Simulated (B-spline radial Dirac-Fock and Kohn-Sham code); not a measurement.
## Electron momentum distribution of Hs⁸⁰⁺: Compton profiles

System: hassium as Hs⁸⁰⁺, configuration [Ar] 3d10 (predicted ground configuration).

The run's input, task.json:

```json
{"items": [{
  "Z": 108,
  "q": 80,
  "cfg": [[1, 0, 2], [2, 0, 2], [2, 1, 6], [3, 0, 2], [3, 1, 6], [3, 2, 10]],
  "A": 269,
  "rrms": 5.9666,
  "do": ["scatter"],
  "s": [0.0, 0.05, 0.1, 0.15, 0.2, 0.25, 0.3, 0.35, 0.4, 0.45, 0.5, 0.6, 0.7, 0.8, 0.9, 1.0, 1.1, 1.2, 1.4, 1.6, 1.8, 2.0, 2.5, 3.0, 3.5, 4.0, 5.0, 6.0],
  "pz": [0, 0.1, 0.15, 0.21, 0.31, 0.45, 0.65, 0.95, 1.4, 2.0, 2.9, 4.3, 6.2, 9.1, 13.0, 19.0, 28.0, 41.0, 59.0, 86.0, 130.0],
  "hv_scatter": [1000, 2000, 5000, 8047.8, 10000, 17479.3, 50000, 1000000]
}]}
```

Command: `python xray_run.py task.json out`

Level of theory: the impulse approximation on Dirac-Fock densities; a radial finite-basis atomic code. pz is in atomic units of momentum; subshell profiles are per electron, for a selection of subshells; open shells are spread over both j values by their weights.

| pz | J total | J 2s1/2 | J 2p3/2 | J 3p3/2 | J 3d5/2 |
| --- | --- | --- | --- | --- | --- |
| 9.1 | 0.4948 | 0.0177 | 0.0125 | 0.0251 | 0.0196 |
| 13 | 0.4176 | 0.0152 | 0.0122 | 0.0178 | 0.0183 |
| 19 | 0.2906 | 0.0110 | 0.0112 | 0.00713 | 0.0139 |
| 28 | 0.1564 | 0.00557 | 0.00875 | 0.00171 | 0.00642 |
| 41 | 0.06931 | 0.00164 | 0.00491 | 0.00140 | 0.00149 |
| 59 | 0.02780 | 0.000507 | 0.00179 | 0.000700 | 0.000195 |
| 86 | 0.01048 | 0.000450 | 0.000385 | 0.000155 | 1.42e-05 |
| 130 | 0.003612 | 0.000270 | 4.56e-05 | 1.75e-05 | < 1e-6 |

Q: What is the peak value J(0), and which subshell contributes most to it?

A: J(0) = 0.5742. The 3d5/2 subshell gives the largest part, 21 %.

Mean momentum ⟨p⟩ by subshell (a.u.): 1s1/2 159, 2s1/2 56.3, 2p1/2 71.9, 2p3/2 50.3, 3s1/2 27.4, 3p1/2 32.3, 3p3/2 26.2, 3d3/2 31.1, 3d5/2 29.6.

Values without a named source are computed, but for edge energies of neutral atoms, which are taken from tables.
